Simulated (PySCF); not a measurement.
Members of one series of related molecules.

All values: PBE0/def2-SVPD (PySCF) at GFN2-xTB geometries, gas phase, one conformer each. Core orbitals are frozen in the response; Δα² is half the sum of the squared differences of the principal polarisabilities.

(1) Rank by HOMO–LUMO gap, highest first.
A. `[SiH3][C@@H]1C=C(Cl)SC1`
B. `[SiH3][Si@@H]1C=C(Cl)C1`
C. `[SiH3][C@@H]1C=CC1`
D. `[SiH3][C@@H]1C=C(Cl)C1`

(2) Rank by mean static polarisability, lowest first.
A. `[SiH3][C@H]1CC(Cl)=C[SiH2]1`
B. `[SiH3][SiH2][C@H]1C=C(Cl)C1`
C. `[SiH3][C@@H]1C=CC1`
D. `[SiH3][C@@H]1C=C(Cl)SC1`
E. `N#C[C@@]1([SiH3])C=C(Cl)C1`
F. `[SiH3][C@@H]1C=C(Cl)C1`

Answers

(1) C (7.35 eV), D (6.92 eV), B (6.64 eV), A (5.73 eV).

(2) C (10.66 Å³), F (12.98 Å³), E (14.91 Å³), D (15.74 Å³), A (16.66 Å³), B (17.15 Å³).

All values together:

```
                     SMILES                           change    formula  μ (D)  HOMO (eV)  LUMO (eV)  α (Å³)  Δα (Å³)  electrons  α per electron (Å³)
     [SiH3][C@@H]1C=C(Cl)C1                           parent   C4H7ClSi   1.50      -7.03      -0.12   12.98     6.17         62                0.209
 N#C[C@@]1([SiH3])C=C(Cl)C1            H on C replaced by CN  C5H6ClNSi   3.47      -7.72      -0.78   14.91     5.91         74                0.201
[SiH3][C@H]1CC(Cl)=C[SiH2]1    SiH2 inserted into a C-C bond  C4H9ClSi2   1.08      -7.47      -0.53   16.66     6.53         78                0.214
    [SiH3]N[C@@H]1C=C(Cl)C1     NH inserted into a Si-C bond  C4H8ClNSi   0.83      -6.89      -0.30   14.08     6.79         70                0.201
    [SiH3][Si@@H]1C=C(Cl)C1                 C replaced by Si  C3H7ClSi2   1.59      -7.40      -0.77   15.79     8.04         70                0.226
    [SiH3][C@@H]1C=C(Cl)SC1       S inserted into a C-C bond  C4H7ClSSi   2.61      -6.09      -0.37   15.74     5.96         78                0.202
[SiH3][SiH2][C@H]1C=C(Cl)C1   SiH2 inserted into a Si-C bond  C4H9ClSi2   1.40      -7.06      -0.32   17.15     5.04         78                0.220
     P[SiH2][C@H]1C=C(Cl)C1          H on Si replaced by PH2  C4H8ClPSi   1.03      -7.08      -0.21   17.03     8.56         78                0.218
         [SiH3][C@@H]1C=CC1  terminal Cl group replaced by H     C4H8Si   0.58      -7.11       0.23   10.66     3.19         46                0.232
```

Conformers: `[SiH3:1][C@H:2]1[CH2:3][C:4]([Cl:5])=[CH:6][SiH2:7]1` with Si1–C2–C3–C4 150°, C2–C3–C4–Cl5 167°, C4–C6–Si7–C2 10°, Si1–C2–Si7–C6 -144°; `[SiH3:1][NH:2][C@@H:3]1[CH:4]=[C:5]([Cl:6])[CH2:7]1` with Si1–N2–C3–C4 -174°; `[SiH3:1][C@@H:2]1[CH:3]=[C:4]([Cl:5])[S:6][CH2:7]1` with Si1–C2–C3–C4 -100°, C3–C4–S6–C7 -12°, C4–S6–C7–C2 23°, Si1–C2–C7–S6 90°; `[SiH3:1][SiH2:2][C@H:3]1[CH:4]=[C:5]([Cl:6])[CH2:7]1` with Si1–Si2–C3–C4 -43°; `[PH2:1][SiH2:2][C@H:3]1[CH:4]=[C:5]([Cl:6])[CH2:7]1` with H–P1–Si2–C3 -79° and -172°, P1–Si2–C3–C4 73°.

Q: Give the shifts from the parent, `[SiH3][C@@H]1C=C(Cl)C1`.

A: 
```json
{"SMILES": "N#C[C@@]1([SiH3])C=C(Cl)C1", "change in μ (D)": "+1.97", "change in HOMO (eV)": "-0.69", "change in LUMO (eV)": "-0.66", "change in mean α (Å³)": "+1.93"}
{"SMILES": "[SiH3][C@H]1CC(Cl)=C[SiH2]1", "change in μ (D)": "-0.42", "change in HOMO (eV)": "-0.44", "change in LUMO (eV)": "-0.41", "change in mean α (Å³)": "+3.68"}
{"SMILES": "[SiH3]N[C@@H]1C=C(Cl)C1", "change in μ (D)": "-0.67", "change in HOMO (eV)": "+0.14", "change in LUMO (eV)": "-0.18", "change in mean α (Å³)": "+1.10"}
{"SMILES": "[SiH3][Si@@H]1C=C(Cl)C1", "change in μ (D)": "+0.09", "change in HOMO (eV)": "-0.37", "change in LUMO (eV)": "-0.65", "change in mean α (Å³)": "+2.81"}
{"SMILES": "[SiH3][C@@H]1C=C(Cl)SC1", "change in μ (D)": "+1.11", "change in HOMO (eV)": "+0.94", "change in LUMO (eV)": "-0.25", "change in mean α (Å³)": "+2.76"}
{"SMILES": "[SiH3][SiH2][C@H]1C=C(Cl)C1", "change in μ (D)": "-0.10", "change in HOMO (eV)": "-0.03", "change in LUMO (eV)": "-0.20", "change in mean α (Å³)": "+4.17"}
{"SMILES": "P[SiH2][C@H]1C=C(Cl)C1", "change in μ (D)": "-0.47", "change in HOMO (eV)": "-0.05", "change in LUMO (eV)": "-0.09", "change in mean α (Å³)": "+4.05"}
{"SMILES": "[SiH3][C@@H]1C=CC1", "change in μ (D)": "-0.92", "change in HOMO (eV)": "-0.08", "change in LUMO (eV)": "+0.35", "change in mean α (Å³)": "-2.32"}
```

Q: How closely does the mean polarisability follow the number of electrons in this set?

A: The correlation coefficient is 0.95; α per electron runs from 0.201 to 0.232 Å³.

Run times: 9 timed runs behind this (TDDFT PBE0/def2-SVPD; inputs of 13 to 16 atoms) needed 40 to 93 s of wall time each (median 54 s), on one thread of various Arm Neoverse and Intel Xeon processors. The hosts were shared with other jobs.
